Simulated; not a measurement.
Input file for C4H6F2O, SMILES `F[C@@H]1CO[C@@H](F)C1`:

```yaml
crystal:
  periodic: [false, false, false]
  atoms:
    - {symbol: F, position_ang: [-0.354409, -1.399765, -1.602165]}
    - {symbol: C, position_ang: [0.453319, -0.702988, -0.715080]}
    - {symbol: C, position_ang: [0.130095, -1.114770, 0.705783]}
    - {symbol: O, position_ang: [-0.909435, -0.235402, 1.114962]}
    - {symbol: C, position_ang: [-0.649699, 1.002030, 0.577267]}
    - {symbol: F, position_ang: [0.173222, 1.725371, 1.433773]}
    - {symbol: C, position_ang: [0.089426, 0.776927, -0.738990]}
    - {symbol: H, position_ang: [1.487668, -0.909360, -0.996376]}
    - {symbol: H, position_ang: [-0.237251, -2.138217, 0.767760]}
    - {symbol: H, position_ang: [1.007640, -0.997690, 1.351786]}
    - {symbol: H, position_ang: [-1.586189, 1.556913, 0.510607]}
    - {symbol: H, position_ang: [0.963812, 1.424459, -0.794675]}
    - {symbol: H, position_ang: [-0.547998, 0.977694, -1.599953]}
basis:
  gaussian: {orbitals: def2-SVP}
correlation: {method: ccsd_t}
```

```sh
$ dft run in.yaml --threads 4 --pin off --events-out ev --progress --plain --max-ram 11315MiB
```

Log, shortened:

```
Functional definition: HF
1277 factors; integrals over basis functions are off by at most 1.4e-3 eV
mean field evaluation 1: about -11652.5259 eV, gradient 3.9e1 eV
mean field evaluation 2: about -11652.7167 eV, gradient 3.9e1 eV
mean field evaluation 4: about -11656.2936 eV, gradient 4.5e0 eV
mean field evaluation 8: about -11656.3555 eV, gradient 2.3e-1 eV
mean field -11656.35567164 eV, -428.3631699712 hartree, gradient 2.1e-6 eV, S^2 0.000000; 0 other end points of the search recorded, 0 dependent functions left out
7 core orbitals not correlated: weight in the atoms' cores, before any rotation towards them, 1.000 or more for the frozen orbitals, at most 0.000 for the correlated occupied ones
reference -11656.35567164 eV, -428.3631699712 hartree; 21, 21 occupied and 100, 100 virtual orbitals, 1277 factors
second order -29.57699837 eV of doubles, -0.00000000 eV of singles
cycle   1  -30.09175008 eV  change   -5.1e-1 eV  update   1.1e-1
cycle   2  -30.75938243 eV  change   -6.7e-1 eV  update   3.1e-2
cycle   3  -30.92509981 eV  change   -1.7e-1 eV  update   1.6e-2
cycle   4  -30.91924270 eV  change    5.9e-3 eV  update   3.2e-3
cycle   5  -30.91881410 eV  change    4.3e-4 eV  update   1.4e-3
cycle   6  -30.91945779 eV  change   -6.4e-4 eV  update   4.3e-4
cycle   7  -30.91917905 eV  change    2.8e-4 eV  update   1.6e-4
cycle   8  -30.91906854 eV  change    1.1e-4 eV  update   5.1e-5
cycle   9  -30.91908523 eV  change   -1.7e-5 eV  update   1.7e-5
perturbative correction -0.79872693 eV, -0.0293526732 hartree
Total energy: -11688.07348380 eV, -429.5287780687 hartree
```

Run time 15 s (4 threads of an Intel Xeon Platinum 8259CL on a shared host); peak host memory 0.99 GiB.

The correlation energy is -31.718 eV, 2.5 % of it from (T); the T1 diagnostic reads 0.0109.
